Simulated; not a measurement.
Species: Po2+. Configuration: [Xe] 4f14 5d9.75 6s2 6p2.25 (fractional occupations, a model configuration).

Method: Dirac Kohn-Sham, BP86, spin-unpolarised, spherical densities, finite nucleus; open shells fill j = l - 1/2 first; Fermi nuclear charge, rms radius 5.5628 fm; computed with a radial shooting solver on a logarithmic mesh with Libxc functionals.

Energy parts (hartree):
| part | energy |
|---|---|
| total | -22241.7079 |
| kinetic | 26098.5948 |
| electron-nucleus | -56400.5546 |
| Hartree | 8469.1071 |
| exchange-correlation | -408.8552 |

Orbitals (lengths in bohr, moments of r in powers of bohr; <r^-3> diverges for s and p1/2; r(max) is where P^2 peaks):
| orbital | occ. | eigenvalue (hartree) | <r^-3> | r(max) | <1/r> |
|---|---|---|---|---|---|
| 1s1/2 | 2 | -3420.058 | - | 0.009479 | 105.1 |
| 2s1/2 | 2 | -617.3092 | - | 0.05548 | 26.12 |
| 2p1/2 | 2 | -593.7421 | - | 0.04040 | 26.08 |
| 2p3/2 | 4 | -503.4513 | 25480 | 0.04835 | 20.52 |
| 3s1/2 | 2 | -150.3384 | - | 0.1561 | 9.569 |
| 3p1/2 | 2 | -139.5966 | - | 0.1452 | 9.484 |
| 3p3/2 | 4 | -119.3124 | 6078 | 0.1612 | 8.026 |
| 3d3/2 | 4 | -101.6401 | 1070 | 0.1250 | 7.927 |
| 3d5/2 | 6 | -97.35670 | 863.7 | 0.1293 | 7.608 |
| 4s1/2 | 2 | -35.49711 | - | 0.3501 | 4.074 |
| 4p1/2 | 2 | -30.79011 | - | 0.3472 | 3.966 |
| 4p3/2 | 4 | -25.75784 | 1516 | 0.3793 | 3.462 |
| 4d3/2 | 4 | -18.08416 | 244.1 | 0.3696 | 3.269 |
| 4d5/2 | 6 | -17.14512 | 192.3 | 0.3793 | 3.157 |
| 4f5/2 | 6 | -7.16796 | 43.54 | 0.3325 | 2.836 |
| 4f7/2 | 8 | -6.94820 | 41.16 | 0.3369 | 2.794 |
| 5s1/2 | 2 | -6.98921 | - | 0.7538 | 1.720 |
| 5p1/2 | 2 | -5.32813 | - | 0.7864 | 1.602 |
| 5p3/2 | 4 | -4.32697 | 298.1 | 0.8614 | 1.417 |
| 5d3/2 | 4 | -1.97681 | 34.16 | 0.9798 | 1.151 |
| 5d5/2 | 5.75 | -1.84846 | 26.31 | 1.009 | 1.109 |
| 6s1/2 | 2 | -1.24874 | - | 1.759 | 0.6571 |
| 6p1/2 | 2 | -0.86693 | - | 2.005 | 0.5586 |
| 6p3/2 | 0.25 | -0.74723 | 35.18 | 2.232 | 0.4977 |
| 6d3/2 | 0 | -0.34681 | 2.460 | 3.247 | 0.3279 |
| 6d5/2 | 0 | -0.33748 | 1.952 | 3.337 | 0.3195 |
| 7s1/2 | 0 | -0.37879 | - | 4.188 | 0.2802 |

The highest occupied level is 6p3/2 at -20.333 eV. Summed over all electrons, <r^2> = 51.71 bohr^2, which gives a Langevin (diamagnetic) susceptibility term of -41 x 10^-6 cm^3/mol. The electron density at the nucleus is 3.218e+06 e/bohr^3. The density falls to 0.001 e/bohr^3 at r = 3.93 bohr.

Cost: the calculation behind this took 0.27 s on one thread (processor not recorded).
